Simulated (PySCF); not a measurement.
AlClH4O3, neutral, multiplicity 1. Atoms are numbered in the order given.

```xyz
9

Al    -0.1921    -0.2306     0.0000
Cl     1.8872     0.2123     0.0000
O     -0.9046    -0.7306     1.4885
H     -0.4693    -1.2547     2.1644
O     -0.9046    -0.7306    -1.4885
H     -0.4693    -1.2547    -2.1644
O     -1.3054     1.3852     0.0000
H     -1.8651     1.2526     0.7871
H     -1.8651     1.2526    -0.7871
```

Geometry optimised at B3LYP-D3(BJ)/def2-SVP. The structure was generated by enumeration; whether it is a known compound was not checked. One conformer was computed; it need not be the lowest.

These are IEF-PCM-PBE0/def2-SVP run with PySCF values and carry that method's errors.

The values are the electrostatic part of the solvation free energy, E(continuum) − E(gas) at the gas-phase geometry, in a cavity of scaled van der Waals radii (PySCF's table); cavitation and dispersion terms are not included. A continuum can't describe solvent molecules that bind to the metal. In vacuum the orbital gap is 8.23 eV. The dipole moment in vacuum is 2.84 D.

Computed values in water (ε = 78.36), N,N-dimethylformamide (ε = 37.22), n-hexane (ε = 1.88):
| solvent | ε | ΔG(elec) (kcal/mol) | dipole (D) | gap (eV) |
|---|---|---|---|---|
| water | 78.36 | -13.7 | 3.28 | 8.77 |
| N,N-dimethylformamide | 37.22 | -13.4 | 3.28 | 8.76 |
| n-hexane | 1.88 | -5.2 | 3.03 | 8.49 |
